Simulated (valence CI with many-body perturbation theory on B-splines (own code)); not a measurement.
Questions on Cn79+

Calculated by configuration interaction combined with many-body perturbation theory (CI+MBPT): five valence electrons over a frozen Dirac-Fock core [Ar] 3d10, radial functions for each j: 9 s, 9 p, 8 d, 6 f, 3 g, 1 h, with the one-electron correlation potential Σ1 (screened to all orders), the two-electron term Σ2, the three-electron term Σ3, Breit, model QED; selected single and double excitations, second order for the rest (own B-spline code, finite nucleus).

No measured spectrum was set against this ion. As an estimate, large intervals hold to a few tenths of a per cent, small ones and those within an open d or f shell to about a per cent. Among the levels kept, up to 610 cm⁻¹ of a level comes from second order outside the variational space, and about a tenth of that is noise between levels of different J, which matters for small intervals. The start configuration was taken from a lighter ion of the sequence.

Levels are named by their leading jj configuration (3d3/2^4 stands for four electrons in 3d with j = 3/2), which in mixed levels can hold well under half, so a name can repeat and another be missing.

Rates and lifetimes use the calculated energies. Strong lines usually hold to 10 to 20 %, long lifetimes can be off by a factor of two.

(1) What is the ground level?

(2) Where does the other parity begin?

(3) Name the longest-lived excited levels whose lifetime is computed, and their main decay.

(4) How well does LS coupling describe the low levels?

(5) Among levels below 14396 × 10³ cm⁻¹, which E1 lines absorb most strongly from the ground level?

(6) What is the ionisation energy?

(7) What are the static dipole polarisabilities of the lowest levels?

Answers

(1) (4s^2 4p1/2^2 4p3/2) J=3/2, composition 49 % 4s²4p³ ²P° + 28 % 4s²4p³ ²D° + 23 % 4s²4p³ ⁴S°, g = 1.324.

(2) At (4s^2 4p1/2^2 4d3/2) J=3/2, 2410.5 × 10³ cm⁻¹.

(3) (4s^2 4p1/2 4p3/2 4d5/2) J=9/2 at 11409 × 10³ cm⁻¹ lives 475 ps, mostly by E2 to (4s^2 4p1/2^2 4d5/2) J=5/2; (4s^2 4p1/2 4p3/2^2) J=1/2 at 7740.1 × 10³ cm⁻¹ lives 198 ps, mostly by M1 to (4s^2 4p1/2^2 4p3/2) J=3/2; (4s^2 4p1/2 4p3/2^2) J=3/2 at 7568.7 × 10³ cm⁻¹ lives 139 ps, mostly by M1 to (4s^2 4p1/2^2 4p3/2) J=3/2.

(4) Among the lowest 20 levels the leading LS term, summed over configurations, holds 55 % on average. For single configurations the figures are 55 % in LS and 98 % in jj coupling. Terms mix most in the J = 5/2 level at 3894.7 × 10³ cm⁻¹, where the leading one holds 37 %.

(5) to (4s^2 4p1/2 4p3/2 4d3/2) J=5/2 at 0.9753 nm, f = 0.980; to (4s^2 4p1/2 4p3/2 4d3/2) J=3/2 at 0.9719 nm, f = 0.969; to (4s 4p1/2^2 4p3/2^2) J=3/2 at 1.050 nm, f = 0.418.

(6) 6594.1 eV.

(7) (4s^2 4p1/2^2 4p3/2) J=3/2 0.00303 (tensor 8.5e-05) bohr³, of which the core gives 0.000272.

The calculation behind this needed 5.6 min of wall time on one thread of AMD EPYC 7R43 (Zen 3). The host was shared with other jobs.
